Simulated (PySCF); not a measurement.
**29Si chemical shifts**

Theoretical values (PySCF): σ from GIAO-PBE0/pcSseg-1, geometry from GFN2-xTB. Isolated molecule, no relativistic terms, rapidly exchanging positions averaged, single conformer.

Shieldings were converted by a linear fit to measured shifts: 29Si (scatter 8.9 ppm rms, 25.8 ppm with the 6 outliers that the fit left out vs TMS, solution or neat liquid). A few per cent of atoms miss by over 2 rms, more outside the fitted compound classes.

Task: Give the 29Si shifts of `[SiH3]O[SiH3]`, `CC(=S)[SiH]1[SiH2][SiH2][SiH2]1`, `CN[Si@H](C#N)SC`, `C=C[SiH2][C@@](C)(Cl)CF`.

Result: 
| compound | environment | δ (ppm) |
| --- | --- | --- |
| [SiH3]O[SiH3] | silicon bonded to O, 3 H (×2) | -42.7 |
| [CH3:1][C:2](=[S:3])[SiH:4]1[SiH2:5][SiH2:6][SiH2:7]1 | Si4: silicon bonded to C, 2 Si, H, in a 4-membered ring | -36.6 |
| [CH3:1][C:2](=[S:3])[SiH:4]1[SiH2:5][SiH2:6][SiH2:7]1 | Si5/7: silicon bonded to 2 Si, 2 H, in a 4-membered ring (×2) | -69.3 |
| [CH3:1][C:2](=[S:3])[SiH:4]1[SiH2:5][SiH2:6][SiH2:7]1 | Si6: silicon bonded to 2 Si, 2 H, in a 4-membered ring | -80.8 |
| CN[Si@H](C#N)SC | silicon bonded to C, N, S, H | -33.0 |
| C=C[SiH2][C@@](C)(Cl)CF | silicon bonded to 2 C, 2 H | -31.8 |

Time and hardware: 4 timed runs behind this (PBE0/pcSseg-1 NMR shielding; inputs of 9 to 18 atoms) took 5.6 to 51 s of wall time each, on one thread of Arm Neoverse V1 or Arm Neoverse V2 (where recorded). Some hosts were shared with other jobs.
